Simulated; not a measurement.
A set of 12 reactions (hydrolysis), with CCSD(T)/CBS values in kJ/mol:

```json
{"reaction": "`[CH3][In]([CH3])[SeH]` + H₂O → `[CH3][In]([CH3])[OH]` + H₂Se", "ΔE": "83.4"}
{"reaction": "`CC(C)CC(=O)c1ccccc1` + H₂O → `CC(C)CC(=O)O` + `c1ccccc1`", "ΔE": "-25.0"}
{"reaction": "`[NH2][In]([Cl])[Br]` + H₂O → `[NH2][In]([OH])[Br]` + HCl", "ΔE": "86.9"}
{"reaction": "`C=CC(C)F` + H₂O → `C=CC(O)F` + CH₄", "ΔE": "13.2"}
{"reaction": "`C[O][Ti]([F])([F])[F]` + H₂O → `[OH][Ti]([F])([F])[F]` + CH₃OH", "ΔE": "23.8"}
{"reaction": "`OC(F)O[SiH3]` + H₂O → `OC(O)F` + `O[SiH3]`", "ΔE": "7.2"}
{"reaction": "`C[O][Al]([OH])[O]C` + H₂O → `C[O][Al]([OH])[OH]` + CH₃OH", "ΔE": "-9.2"}
{"reaction": "`N[Si](O)(O)I` + H₂O → `N[Si](O)(O)O` + HI", "ΔE": "-22.7"}
{"reaction": "`[CH3][Ga]([SH])[SH]` + H₂O → `[OH][Ga]([SH])[SH]` + CH₄", "ΔE": "-56.7"}
{"reaction": "`[CH3][SnH]([CH3])[NH2]` + H₂O → `[CH3][SnH]([CH3])[OH]` + NH₃", "ΔE": "-29.7"}
{"reaction": "`C=C([SiH3])CC(N)=[Se]` + H₂O → `NC(O)=[Se]` + `C=C(C)[SiH3]`", "ΔE": "-0.9"}
{"reaction": "`[Br][InH][CH]1C=N1` + H₂O → `[OH][InH][Br]` + `C1=NC1`", "ΔE": "-45.5"}
```

Gas-phase electronic energies from the program, PBE0-D4/def2-TZVP geometries. CCSD(T)/CBS is the MP2 limit (def2-TZVPP, def2-QZVPP) plus CCSD(T) − MP2 in def2-TZVPP, frozen cores. This one scheme is used for every species. Functionals use def2-TZVPP. B3LYP here is the variant with VWN-RPA as its local correlation; programs differ in this. def2 core potentials past Kr. For Br, Ga, I, In, Se, Sn, Ti outer-core shells are correlated without core-valence functions, which leaves a few kJ/mol of doubt a bond. Scalar relativity is left out up to krypton. One conformer a species, not always the lowest.

(1) Give the mean, mean absolute and largest difference (level minus CCSD(T)/CBS, kJ/mol) for: PBE-D4, PBE0-D4, B3LYP-D4, ωB97M-V, B2PLYP, PBE, PBE0, B3LYP, HF/def2-TZVPP, CCSD/def2-TZVPP, MP2/def2-QZVPP, SCS-MP2/def2-QZVPP, HF/CBS(def2), CCSD/CBS(def2). (Best estimate.)

The largest T1 diagnostic in the set is 0.023, for `[OH][Ti]([F])([F])[F]` (customary mark 0.02).

CCSD(T)/CBS is a level of theory with its own doubt, and the functionals carry their triple-zeta basis error, so these figures describe this set and don't rank the functionals.

## Answers

(1) The program gave:
```
             level   mean  mean absolute  largest
            PBE-D4   -4.1            5.6    -16.7
           PBE0-D4   -2.1            5.1    -16.0
          B3LYP-D4   -5.1            5.2    -15.0
           ωB97M-V   -5.9            6.1    -17.7
            B2PLYP   -8.2            8.2    -19.4
               PBE   -8.4            9.0    -27.9
              PBE0   -6.1            7.3    -26.3
             B3LYP  -11.8           11.8    -32.2
     HF/def2-TZVPP  -13.1           16.7    -40.8
   CCSD/def2-TZVPP   -4.6            4.7    -14.9
    MP2/def2-QZVPP    2.5            3.0      6.1
SCS-MP2/def2-QZVPP   -1.9            1.9     -7.2
      HF/CBS(def2)  -13.0           16.3    -39.8
    CCSD/CBS(def2)   -1.5            2.1     -5.2
```

Wall-clock times of runs on species here (2 to 26 atoms): PBE-D4/def2-TZVPP single point (35 runs), 0.25 to 6.5 s each on 2 to 4 threads, plus one NVIDIA H100 GPU for 3 of the runs; B3LYP-D4/def2-TZVPP single point (35 runs), 0.25 to 9 s each on 2 to 4 threads, plus one NVIDIA H100 GPU for 3 of the runs; B97M-V/def2-TZVPP single point (33 runs), 0.55 to 15 s each on 2 to 4 threads, plus one NVIDIA H100 GPU for 2 of the runs; wB97M-V/def2-TZVPP single point (35 runs), 0.55 to 19 s each on 2 to 4 threads, plus one NVIDIA H100 GPU for 3 of the runs; PBE0-D4/def2-TZVP relaxation (35 runs), 0.65 to 93 s each on 2 to 4 threads, plus one NVIDIA H100 GPU for 4 of the runs; PBE0-D4/def2-TZVP vibrational analysis (31 runs), 0.8 s to 4.7 min each on 2 to 4 threads, plus one NVIDIA H100 GPU for 2 of the runs. They ran on various AMD EPYC, Arm Neoverse and Intel Xeon processors (where recorded). Some hosts and some GPUs were shared, and the program was a development build.
